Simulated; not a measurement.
Basis sets compared for the cluster B₈C (the lowest singlet isomer of a short search). The state is a singlet with charge 0. Geometry PBE0-D4/def2-SVP. The program on 2 threads of AMD EPYC 7R13 on a shared host and a share (18 GiB) of an NVIDIA H100 80GB HBM3; times are rough, and most runs start from earlier orbitals.

```csv
atom,x (Å),y (Å),z (Å)
C1,0.3563,0.5027,-1.6010
B2,1.7729,-1.1204,0.0055
B3,0.0003,-0.0056,0.0113
B4,0.9269,-1.1651,1.2694
B5,-0.3924,-0.5532,1.7493
B6,1.4326,-0.3280,-1.2676
B7,-0.8564,1.1411,-1.3149
B8,-1.7578,1.1467,-0.0692
B9,-1.4824,0.3817,1.2171
```

B3LYP takes the VWN-RPA correlation. The restricted singlet is unstable towards broken spin symmetry in Hartree–Fock (as tested in another run); at PBE-D4/def2-SVP, PBE-D4/def2-TZVP, PBE-D4/def2-TZVPD, B3LYP-D4/6-31G and others this wasn't settled. The structure comes from a short search, and lower isomers may exist.

Binding counts from free atoms (C triplet, B doublet) in the same basis, without a counterpoise term.

```csv
level,functions,energy (Eh),HOMO (eV),LUMO (eV),binding per atom (eV),wall time
PBE-D4/def2-SVP,126,-236.1430,-6.00,-3.47,5.26,1.5 s
PBE-D4/def2-TZVP,279,-236.3895,-5.98,-3.46,5.18,4.7 s
B3LYP-D4/6-31G,81,-236.6085,-6.20,-2.46,4.66,1.4 s
B3LYP-D4/def2-TZVP (with forces),279,-236.7538,-6.42,-2.79,4.79,7 s
PBE0-D4/def2-SVP,126,-236.1648,-6.72,-2.69,5.11,1.9 s
PBE0-D4/def2-TZVP,279,-236.4105,-6.68,-2.67,5.02,6 s
```

Estimate the rows for PBE-D4/def2-TZVPD, B3LYP-D4/def2-TZVPD, PBE0-D4/def2-TZVPD.


```tsv
level	functions	energy (Eh)	HOMO (eV)	LUMO (eV)	binding per atom (eV)	wall time
PBE-D4/def2-TZVPD	333	-236.3899	-5.98	-3.47	5.18	6.5 s
B3LYP-D4/def2-TZVPD	333	-236.7542	-6.42	-2.80	4.79	10 s
PBE0-D4/def2-TZVPD	333	-236.4108	-6.68	-2.68	5.02	4.6 s
```
